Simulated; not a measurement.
Values are calculated unless marked as measured or tabulated.
Removal energies from neutral oganesson, [Rn] 5f14 6d10 7s2 7p6, by Delta-SCF beside the eigenvalue of the level emptied. Level of theory: scalar-relativistic Kohn-Sham, r2SCAN, spin-polarised, spherical densities, finite nucleus; meta-GGA in the generalised Kohn-Sham scheme; Fermi nuclear charge, rms radius of each element as measured or else 0.836 A^(1/3) + 0.57 fm (a radial shooting solver on a logarithmic mesh with Libxc functionals). Open shells are filled with parallel spins first.

| removed from | final configuration | Delta-SCF (eV) | -eigenvalue (eV) |
|---|---|---|---|
| 7p | [Rn] 5f14 6d10 7s2 7p5 | 10.907 | 7.402 |
| 7s | [Rn] 5f14 6d10 7s1 7p6 | 33.011 | 28.584 |
| 6d | [Rn] 5f14 6d9 7s2 7p6 | 42.769 | 37.030 |
| 6p | [Hg] 5f14 6p5 6d10 7s2 7p6 | 120.89 | 114.26 |

Timing: 5 timed runs behind this took 0.44 to 5.7 s of wall time each (median 0.44 s), on one thread (processor not recorded).
